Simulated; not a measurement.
Results of a calculation; reference values are marked as such.
Isoelectronic series with 80 electrons, all held in the configuration [Hg], which need not be the ground one along the series. Level of theory: scalar-relativistic Kohn-Sham, r2SCAN, spin-polarised, spherical densities, finite nucleus; meta-GGA in the generalised Kohn-Sham scheme; Fermi nuclear charge, rms radius of each element as measured or else 0.836 A^(1/3) + 0.57 fm (a radial shooting solver on a logarithmic mesh with Libxc functionals). Total energies (hartree) and orbital eigenvalues (hartree):

ion    E (hartree)         6s         5d         5p
U12+   -27929.9421   -7.54251  -10.13932  -14.30210
Pu14+  -29501.8238   -9.32572  -12.46929  -17.01543
Cm16+  -31131.6702  -11.26389  -14.98042  -19.92454
Cf18+  -32819.9640  -13.35741  -17.67023  -23.02802
Fm20+  -34569.0844  -15.60798  -20.53677  -26.32506
No22+  -36381.5437  -18.01804  -23.57857  -29.81536
Rf24+  -38258.9220  -20.59010  -26.79465  -33.49918
Sg26+  -40204.8069  -23.32816  -30.18412  -37.37689

Time and hardware: 8 timed runs behind this took 0.26 to 0.28 s of wall time each (median 0.27 s), on one thread (processor not recorded).
